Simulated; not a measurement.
Computed with an electronic-structure code on PBE0-D4/def2-TZVP structures; ΔE is electronic, products minus reactants. CBS: MP2 limit from def2 TZ/QZ plus the TZ coupled-cluster correction, frozen cores. Functionals use def2-TZVPP. B3LYP here is the variant with VWN-RPA as its local correlation; programs differ in this. One conformer a species, not always the lowest. Close contacts that the SMILES don't draw, and that count in the energies: Cl···Al 2.55 Å in `[CH3][Al]([CH3])[O]BCl`.

Consider the ligand exchange at a B–O bond: `[CH3][Al]([CH3])[O]BCl` + `OC(F)(F)F` → `FC(F)(F)OBCl` + `[CH3][Al]([CH3])[OH]`.

| level | ΔE (kJ/mol) | difference from CCSD(T)/CBS |
| --- | --- | --- |
| PBE-D4 | 51.2 | 3.5 |
| B3LYP-D4 | 44.1 | -3.6 |
| ωB97X-V | 46.4 | -1.3 |
| ωB97M-V | 49.1 | 1.4 |
| r2SCAN | 50.1 | 2.4 |
| B3LYP | 37.1 | -10.6 |
| SCS-MP2/def2-TZVPP | 45.0 | -2.7 |
| HF/def2-QZVPP | 33.1 | -14.6 |
| MP2/def2-QZVPP | 49.1 | 1.4 |
| SCS-MP2/def2-QZVPP | 45.8 | -1.9 |
| CCSD(T)/CBS | 47.7 | 0 |

Largest T1 diagnostic among the species: 0.012.

The D4 term adds +7.0 kJ/mol with B3LYP and +3.9 kJ/mol with PBE0; it sums over pairs of atoms, weighted by their polarisabilities, and B3LYP, whose exchange is more repulsive, gets the larger term. In def2-TZVPP, CCSD(T) changes the Hartree–Fock value by +13.2 kJ/mol (the triples alone add +3.3 kJ/mol) and MP2 changes it by +15.3 kJ/mol.

CCSD(T)/CBS has its own doubt, a few kJ/mol and more with outer-core shells, so smaller differences from it don't rank the levels.

Wall times of runs on species here (6 to 13 atoms): PBE0-D4/def2-TZVPP single point (4 runs), 1.6 to 6.5 s each on 2 threads, plus one NVIDIA H100 GPU for one of the runs; PBE0-D4/def2-TZVP vibrational analysis (2 runs), 60 s to 4.7 min each on 2 threads. The processor was AMD EPYC 7R13 (where recorded). Some hosts and some GPUs were shared, so the times are rough. The program was a development build.
